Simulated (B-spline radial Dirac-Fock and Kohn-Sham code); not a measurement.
## Auger decay of the 4d3/2 hole in Es

System: atomic einsteinium, [Rn] 5f9 6d2 7s2 (an excited configuration).

The run's input, task.json:

```json
{"items": [{
  "Z": 99,
  "q": 0,
  "cfg": [[1, 0, 2], [2, 0, 2], [2, 1, 6], [3, 0, 2], [3, 1, 6], [3, 2, 10], [4, 0, 2], [4, 1, 6], [4, 2, 10], [4, 3, 14], [5, 0, 2], [5, 1, 6], [5, 2, 10], [5, 3, 9], [6, 0, 2], [6, 1, 6], [6, 2, 2], [7, 0, 2]],
  "A": 252,
  "rrms": 5.8505,
  "do": ["binding", "quiet", "decay"],
  "holes": ["K", "L1", "L2", "L3", "M1", "M2", "M3", "M4", "M5", "N1", "N2", "N3", "N4", "N5", "N6", "N7"]
}]}
```

Launch: `python xray_run.py task.json out`

Level of theory: independent-particle rates on relativistic LDA orbitals of the hole state (multipoles up to L = 3, Coulomb Auger matrix elements, transition energies from Dirac-Fock); a B-spline atomic structure program. Kinetic energies are configuration averages from the vacuum level; the two-hole energies are estimated from single-hole states.

```
transition  kinetic energy (eV)  width (meV)  share (%)
   N4-N6O2                71.39          775       12.4
   N4-N6O3                162.9          872       14.0
   N4-N6O4                286.6          877       14.1
   N4-N6O5                300.4          911       14.6
   N4-N7O4                303.2          926       14.8
   N4-N6P1                381.5          173        2.8
   N4-N6P2                409.6          134        2.2
   N4-N6P3                426.3          127        2.0
   N4-O3O4                585.6          123        2.0
   N4-O4O5                721.5          160        2.6
```

Coster-Kronig rates are the weakest part of this model and often come out 1.5 to 2.5 times too large. The listed channels hold 81 % of the non-radiative rate. Summed by principal shells, of 6.24 eV in all: NNO 77.2 %, NOO 12.6 %, NNP 8.6 %, NOP 1.1 %, NNQ 0.4 %.

Values without a named source are computed, but for edge energies of neutral atoms, which are taken from tables.
